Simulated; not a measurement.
Reactions of C2H6O2Si, SMILES `C[SiH2]C(=O)O`.

Isolated molecules relaxed with PBE0-D4/def2-TZVP; ΔE leaves out vibrations. CCSD(T)/CBS adds triple-zeta CCSD(T) − MP2 to the extrapolated MP2 energy (def2 sets, frozen cores). This one scheme is used for every species. Functionals use def2-TZVPP. B3LYP here is the variant with VWN-RPA as its local correlation; programs differ in this. def2 core potentials past Kr. For Zr outer-core shells are correlated without core-valence functions, which leaves a few kJ/mol of doubt a bond. Each species was taken in one conformer, which may not be the lowest. Close contacts that the SMILES don't draw, and that count in the energies: H···Si 1.62 Å in `C[SiH2]C1[SiH2][SiH2]1`.

| reaction | CCSD/CBS(def2) (kJ/mol) | B3LYP-D4 (kJ/mol) | ωB97X-V (kJ/mol) | HF/CBS(def2) (kJ/mol) | CCSD(T)/CBS(def2) (kJ/mol) |
| --- | --- | --- | --- | --- | --- |
| `C[SiH2]C(=O)O` + H₂ → `C[SiH2]C=O` + H₂O | 14 | 31 | 33 | 12 | 20 |
| `C[SiH2]C(=O)O` + `C1[SiH2][SiH2]1` → `C[SiH2]C1[SiH2][SiH2]1` + `O=CO` | 9 | 7 | 19 | 27 | 6 |
| `C[SiH2]C(=O)O` → `C=C[SiH](O)O` | -204 | -177 | -169 | -202 | -198 |
| `C[SiH2]C(=O)O` → `O=C(O)C[SiH3]` | 9 | 13 | 7 | 0 | 10 |
| `C[SiH2]C(=O)O` + `OC(F)F` → `C[SiH2]C(O)(F)F` + `O=CO` | 18 | 16 | 15 | 22 | 18 |
| `C[SiH2]C(=O)O` + NH₃ → `C[SiH2]N` + `O=CO` | -56 | -53 | -53 | -71 | -53 |
| `C[SiH2]C(=O)O` + `OC(=S)S` → `C[SiH2]C(=S)S` + `O=C(O)O` | -41 | -35 | -34 | -44 | -40 |
| `C[SiH2]C(=O)O` → `C1OC[SiH2]O1` | 14 | 30 | 16 | 16 | 18 |
| `C[SiH2]C(=O)O` + `CC1=C[SiH2]1` → `C[SiH2]C1=C[SiH2]1` + `CC(=O)O` | -45 | -39 | -41 | -50 | -43 |
| `C[SiH2]C(=O)O` + `C#[C][Zr]([Cl])([Cl])[Cl]` → `C#C[SiH2]C(=O)O` + `[CH3][Zr]([Cl])([Cl])[Cl]` | 29 | 33 | 32 | 35 | 32 |

Largest T1 diagnostic: 0.017, for `OC(=S)S`.

Wall-clock times of runs on species here (2 to 15 atoms): PBE0-D4/def2-TZVPP single point (23 runs), 0.05 to 5.5 s each on 2 to 4 threads, plus one NVIDIA H100 GPU for one of the runs; PBE0-D4/def2-TZVP vibrational analysis (18 runs), 0.15 s to 2.9 min each on 2 to 4 threads. They ran on various AMD EPYC, Arm Neoverse and Intel Xeon processors (where recorded). Some hosts and some GPUs were shared with other jobs. The program was a development build.
